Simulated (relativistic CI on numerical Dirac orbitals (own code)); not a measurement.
Line list: Electric-dipole lines, Cn LXV

Method of calculation: Dirac-Coulomb-Breit CI, separate exchange-only KLI orbitals for each configuration, model QED (radiative potential, 1s self-energy scaled to tabulated hydrogen-like ionisation energies up to Z = 110 and extrapolated), unscaled Slater integrals (own radial code, finite nucleus).

CI space (outside the closed core [Ar] 3d10): 4s²4p⁶4d¹⁰4f², 4s²4p⁶4d⁹4f³, 4s²4p⁵4d¹⁰4f³, 4s²4p⁶4d¹⁰4f5s, 4s²4p⁶4d¹⁰4f5p, 4s²4p⁶4d¹⁰5s², 4s4p⁶4d¹⁰4f³, 4s²4p⁶4d⁹4f²5s, 4s²4p⁶4d¹⁰5s5p, 4s²4p⁶4d¹⁰4f5d, 4s²4p⁶4d⁹4f5s², 4s²4p⁶4d⁹4f²5p, 4s²4p⁶4d¹⁰5s5d, 4s²4p⁶4d¹⁰5p², 4s²4p⁶4d¹⁰4f5f, 4s²4p⁶4d⁹4f5s5p. Levels of other configurations are missing.

```
λ vac (nm)                  Lower                    Upper   A (s⁻¹)        gf  Branching (%)
    2.5086  4s²4p⁶4d¹⁰4f² ³H4 [1]  4s²4p⁶4d⁹4f³ ³G°3 [123]  7.85e+11  5.18e-01           24.1
    2.5338  4s²4p⁶4d¹⁰4f² ³H4 [1]  4s²4p⁶4d⁹4f³ ³I°5 [108]  1.19e+12  1.26e+00           99.4
    2.5366  4s²4p⁶4d¹⁰4f² ³H4 [1]  4s²4p⁶4d⁹4f³ ³I°5 [107]  1.67e+12  1.77e+00           99.8
    2.5393  4s²4p⁶4d¹⁰4f² ³H4 [1]  4s²4p⁶4d⁹4f³ ¹H°5 [106]  1.29e+12  1.37e+00           99.1
    2.5395  4s²4p⁶4d¹⁰4f² ³H5 [4]  4s²4p⁶4d⁹4f³ ³I°6 [196]  6.13e+11  7.71e-01           23.2
    2.5435  4s²4p⁶4d¹⁰4f² ³F2 [2]  4s²4p⁶4d⁹4f³ ³G°3 [123]  2.46e+12  1.67e+00           75.6
    2.5568  4s²4p⁶4d¹⁰4f² ³H5 [4]  4s²4p⁶4d⁹4f³ ³H°5 [190]  1.64e+12  1.77e+00           55.6
    2.5583  4s²4p⁶4d¹⁰4f² ³F2 [2]  4s²4p⁶4d⁹4f³ ³F°2 [115]  2.43e+12  1.19e+00           99.9
    2.5585  4s²4p⁶4d¹⁰4f² ¹G4 [5]  4s²4p⁶4d⁹4f³ ³G°4 [195]  1.60e+12  1.41e+00           52.5
    2.5619  4s²4p⁶4d¹⁰4f² ³F3 [6]  4s²4p⁶4d⁹4f³ ³G°4 [195]  1.20e+12  1.06e+00           39.2
    2.5692  4s²4p⁶4d¹⁰4f² ³H5 [4]  4s²4p⁶4d⁹4f³ ³F°4 [186]  1.14e+12  1.01e+00           70.4
    2.5742  4s²4p⁶4d¹⁰4f² ¹G4 [5]  4s²4p⁶4d⁹4f³ ³H°5 [190]  1.24e+12  1.35e+00           42.0
    2.5800  4s²4p⁶4d¹⁰4f² ¹G4 [5]  4s²4p⁶4d⁹4f³ ³D°3 [189]  1.33e+12  9.29e-01           58.7
    2.5948  4s²4p⁶4d¹⁰4f² ³H4 [1]   4s²4p⁶4d⁹4f³ ³G°3 [95]  1.44e+12  1.02e+00           75.0
    2.5992  4s²4p⁶4d¹⁰4f² ³F3 [6]  4s²4p⁶4d⁹4f³ ⁵F°2 [185]  1.80e+12  9.13e-01           90.2
    2.6000  4s²4p⁶4d¹⁰4f² ³H4 [1]   4s²4p⁶4d⁹4f³ ³H°4 [94]  2.22e+12  2.02e+00           99.9
    2.6024  4s²4p⁶4d¹⁰4f² ¹I6 [7]  4s²4p⁶4d⁹4f³ ³I°6 [196]  2.03e+12  2.67e+00           76.8
    2.6085  4s²4p⁶4d¹⁰4f² ³H5 [4]  4s²4p⁶4d⁹4f³ ¹I°6 [178]  8.33e+11  1.11e+00           96.8
    2.6156  4s²4p⁶4d¹⁰4f² ¹I6 [7]  4s²4p⁶4d⁹4f³ ¹K°7 [193]  2.03e+12  3.12e+00          100.0
    2.6321  4s²4p⁶4d¹⁰4f² ³H5 [4]  4s²4p⁶4d⁹4f³ ³I°6 [171]  5.87e+11  7.92e-01           89.8
```

Terms are leading LS components. Brackets give the number of a level in order of energy, since labels repeat. The list gives strong lines, with weight on those to low levels, without lines whose two gauges differ by over a factor of 2.5, among the lowest 200 of 1885 levels, so that lines to higher ones, which can be the strongest, are missing. Levels whose partners in the same complex of configurations lie outside the list can be far off, and so can their lines. Rates are taken at the computed energies, electric ones in the length gauge.

At this charge energies of transitions that change n are usually good to better than 1 %, and those within a shell (Δn = 0) to a few per cent.

LS names give the leading component of a level, which can be under half, so a name can repeat, a term be missing and a line seem to break the LS rules.

Timing: the calculation behind this took 2.6 s of wall time on one thread (processor not recorded).
